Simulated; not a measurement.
Consider the cleavage of the Si–In bond: `[F][InH][SiH3]` + `NC(N)=O` → `NC(=O)N[SiH3]` + `[F][InH2]`.

Gas-phase electronic energies from the program, PBE0-D4/def2-TZVP geometries. CBS: MP2 limit from def2 TZ/QZ plus the TZ coupled-cluster correction, frozen cores. DFT in def2-TZVPP. def2 core potentials past Kr. For In outer-core shells are correlated without core-valence functions, which leaves a few kJ/mol of doubt a bond. One conformer a species, not always the lowest.

```csv
level,ΔE (kJ/mol)
PBE0,-4.5
SCS-MP2/def2-QZVPP,-24.2
```

(1) What does CCSD(T)/CBS give? (Estimate.)

Largest T1 diagnostic among the species: 0.016.

Answers

(1) Computed: -17.9 kJ/mol. The listed levels differ from it by 13.4, -6.3 kJ/mol.

In def2-TZVPP, CCSD(T) changes the Hartree–Fock value by +7.6 kJ/mol (the triples alone add +0.2 kJ/mol) and MP2 changes it by +5.2 kJ/mol. The D4 term adds −5.4 kJ/mol with B3LYP and −2.9 kJ/mol with PBE0; it sums over pairs of atoms, weighted by their polarisabilities, and B3LYP, whose exchange is more repulsive, gets the larger term.

B3LYP here is the variant with VWN-RPA as its local correlation; programs differ in this.

CCSD(T)/CBS has its own doubt, a few kJ/mol and more with outer-core shells, so smaller differences from it don't rank the levels.

Wall times of runs on species here (4 to 11 atoms): PBE0-D4/def2-TZVPP single point (4 runs), 0.9 to 2.6 s each on 2 to 4 threads; CCSD(T)/def2-QZVPP single point, 46 s on 2 threads. The processor was Arm Neoverse V1 (where recorded). Some hosts were shared, and the program was a development build.
